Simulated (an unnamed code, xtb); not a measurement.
Final energies of Si(Me)3(OH) (drawn as C[Si](C)(C)O), multiplicity 1 in kcal/mol relative to the start "bond Si2-C3 stretched by 1.4 A", each level at its own relaxed geometry (xtb for GFN2-xTB, else the unnamed code in def2-TZVP; the unnamed code runs restricted). A star marks a level that ends at another structure (bonds, symmetry or shape) than PBE0. A few starts can't show that the lowest structure is among them.

The structure taken as zero, at PBE0/def2-TZVP:

```xyz
15

C     -0.2413     1.2363    -1.2486
Si    -0.1917     0.0736     0.2173
C     -0.9216    -1.5837    -0.2186
C      1.5754    -0.1046     0.8078
O     -1.1530     0.6498     1.4423
H      0.3563     0.8487    -2.0788
H      0.1570     2.2224    -0.9917
H     -1.2653     1.3717    -1.6062
H     -0.9082    -2.2529     0.6452
H     -0.3612    -2.0625    -1.0260
H     -1.9592    -1.4771    -0.5443
H      2.2127    -0.5216     0.0226
H      2.0012     0.8611     1.0958
H      1.6333    -0.7678     1.6748
H     -0.9350     1.5069     1.8089
```
Charge 0, spin multiplicity 1.

```tsv
start	ends at PBE0 as	GFN2-xTB	PBE	PBE0
positions of C3 and O5 exchanged	complex of C3H8Si + H2O (closest contact C···H 2.4 Å), C=[Si](C)C.O (C1)	73.1*	66.8	72.0
bond Si2-C3 stretched by 1.4 A	same bonds (Cs)	0.0	0.0	0.0
```

* positions of C3 and O5 exchanged, GFN2-xTB: complex of C3H8Si + H2O (closest contact Si···O 2.7 Å), C=[Si](C)C.O (Cs); against PBE0: C–Si 1.76/1.89 against 1.70/1.86 Å.

positions of C3 and O5 exchanged at PBE0: Distances between the pieces and their soft modes are only loosely converged.
